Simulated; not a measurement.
# Four-centre ligand exchange

Start structure (C₃H₁₁Al, closed shell), relaxed at PBE0-D4/def2-TZVP:

| atom | x (Å) | y (Å) | z (Å) |
| --- | --- | --- | --- |
| Al1 | 0.6137 | -0.4211 | -0.7059 |
| H2 | 1.8233 | 0.4190 | -1.3231 |
| C3 | 0.9711 | -1.5996 | 0.8152 |
| C4 | -1.0949 | -0.4438 | -1.6601 |
| H5 | 0.6054 | 1.7885 | 0.3225 |
| C6 | -0.2353 | 1.7891 | 1.0257 |
| H7 | 1.4682 | -2.5147 | 0.4719 |
| H8 | 0.0627 | -1.9080 | 1.3405 |
| H9 | 1.6441 | -1.1360 | 1.5426 |
| H10 | -1.0335 | -1.1172 | -2.5235 |
| H11 | -1.9260 | -0.7938 | -1.0413 |
| H12 | -1.3563 | 0.5425 | -2.0549 |
| H13 | -0.9331 | 2.5672 | 0.7207 |
| H14 | -0.7649 | 0.8342 | 1.0486 |
| H15 | 0.1556 | 1.9936 | 2.0211 |

The step: C₂H₇Al ([CH3][AlH][CH3]) + CH₄ → C₃H₉Al ([CH3][Al]([CH3])[CH3]) + H₂; bonds formed: Al1–C6, H2–H5; bonds broken: Al1–H2, H5–C6. Program: an electronic-structure code. Basis: def2-TZVPP and def2-QZVPP. Cores are frozen in the correlated methods. Extrapolation: Hartree–Fock as exp(−7.88 √X), correlation as X^−2.97. Energies below are by CCSD(T) at an estimated basis limit (MP2 extrapolated from triple and quadruple zeta, plus CCSD(T) − MP2 in triple zeta).

(1) What are the electronic barrier and the energy of the step, from the start structure to the end structure? (To be estimated.)

No T1 diagnostic of these runs exceeds 0.010. The start structure is not quite a true minimum (one mode of 42i cm⁻¹).

Results:

(1) Computed: Barrier 34.56 kcal/mol; step energy 6.60 kcal/mol (uphill); reverse barrier, their difference, 27.96 kcal/mol. Barrier and step energy count from the start structure, the reverse barrier from the end structure.

The saddle point: One imaginary mode of 1281i cm⁻¹.
| pair | start (Å) | saddle (Å) | end (Å) |
| --- | --- | --- | --- |
| Al1–C6 | 2.93 | 2.15 | 1.96 |
| H2–H5 | 2.46 | 1.06 | 0.75 |
| Al1–H2 | 1.60 | 1.75 | 2.39 |
| H5–C6 | 1.10 | 1.48 | 2.85 |

Zero-point energy (harmonic, PBE0-D4): ZPE is 77.44 kcal/mol at the start and 76.08 kcal/mol at the saddle, so the barrier goes from 34.56 to 33.21 kcal/mol.

Labels in which every atom is bracketed show which atoms are joined, not bond orders.

For scale, one of the runs: CCSD(T)/def2-TZVPP, 289 basis functions, launched by `dft run in.yaml --threads 8 --pin off --events-out ev --progress --plain --max-ram 19148MiB`. The run took 46 s on 8 CPU threads of an Intel Xeon Platinum 8375C (shared host), with 8.8 GiB of host memory at its peak.
